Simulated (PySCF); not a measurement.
Steps of a relaxation of ThS2

ThS2 (singlet). PySCF 2.14.0, RKS PBE, Th Stuttgart RSC 1997 with ECP60, S def2-SVP; non-relativistic Hamiltonian with scalar-relativistic core potentials where named; density fitting; no spin-orbit coupling. Origin of the start: displaced along the imaginary mode. Columns: position (Å) and force (eV/Å). Energies are counted from the last step; some of the 8 steps are shown. Forces carry noise of the integration grid, about 0.01 to 0.03 eV/Å.

Run from Python with OMP_NUM_THREADS=2. Where DIIS fails, smearing, a level shift and second-order steps follow.
It took 77 s on 2 threads of Intel(R) Xeon(R) Platinum 8259CL CPU @ 2.50GHz (Skylake/Cascade Lake) (shared host), from the converged density of the start.

```xyz
3
step 0  E = 0.664 eV
Th    0.0059   -0.0686    0.0000     0.02   -0.33    0.00
S    -0.0213    0.2491    2.4550    -0.01    0.17   -0.46
S    -0.0213    0.2491   -2.4550    -0.01    0.17    0.46
```

```xyz
3
step 2  E = 0.320 eV
Th    0.0331   -0.3875    0.0000     0.09   -0.84    0.00
S    -0.0349    0.4085    2.2961    -0.04    0.42    0.06
S    -0.0349    0.4085   -2.2961    -0.04    0.42   -0.06
```

```xyz
3
step 5  E = 0.016 eV
Th    0.0600   -0.7028    0.0000    -0.02   -0.16    0.00
S    -0.0483    0.5662    2.0586     0.01    0.08   -0.10
S    -0.0483    0.5662   -2.0586     0.01    0.08    0.09
```

Problem. Where does the relaxation end?

Solution. It converges at step 7 in C2v:
```xyz
3
step 7  E = 0
Th    0.0658   -0.7705    0.0000
S    -0.0512    0.6000    1.9829
S    -0.0512    0.6000   -1.9829
```

Problem. How did the contacts change?

Solution. 
```csv
contact,start (Å),end (Å)
Th1–S2 (S),2.476,2.413
Th1–S3 (S),2.476,2.413
```
